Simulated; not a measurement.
The numbers below are computed, except where a source is named.
The ruthenium ion Ru+, 43 electrons, occupied as [Kr] 4d7.

Code: a radial shooting solver on a logarithmic mesh with Libxc functionals. Model: Dirac Kohn-Sham, PBEsol, spin-unpolarised, spherical densities, finite nucleus; open shells fill j = l - 1/2 first; Fermi nuclear charge, rms radius 4.4809 fm.

Energy parts (hartree):
| part | energy |
|---|---|
| total | -4528.89152 |
| kinetic | 4712.31842 |
| electron-nucleus | -10947.15616 |
| Hartree | 1837.09552 |
| exchange-correlation | -131.14929 |

Orbitals (lengths in bohr, moments of r in powers of bohr):
orbital  occ.  eigenvalue (hartree)   <1/r>     <r^2>
1s1/2       2             -805.5247   45.86  0.001511
2s1/2       2             -116.0245   10.49   0.02497
2p1/2       2             -107.2493   10.47   0.01877
2p3/2       4             -102.4423   9.918   0.02012
3s1/2       2             -20.64118   3.622    0.1858
3p1/2       2             -17.23655   3.525    0.1825
3p3/2       4             -16.42081   3.392    0.1922
3d3/2       4             -10.38799   3.215    0.1751
3d5/2       6             -10.22900   3.181    0.1782
4s1/2       2              -3.07154   1.350     1.180
4p1/2       2              -2.05925   1.227     1.411
4p3/2       4              -1.93486   1.186     1.492
4d3/2       4              -0.46667  0.8323     3.254
4d5/2       3              -0.45446  0.8209     3.346

The highest occupied level is 4d5/2 at -12.366 eV. The density falls to 0.001 e/bohr^3 at r = 3.82 bohr. The electron density at the nucleus is 1.099e+05 e/bohr^3. Summed over all electrons, <r^2> = 37.65 bohr^2, which gives a Langevin (diamagnetic) susceptibility term of -29.8 x 10^-6 cm^3/mol.

Cost: the calculation behind this took 0.06 s of wall time on one thread (processor not recorded).
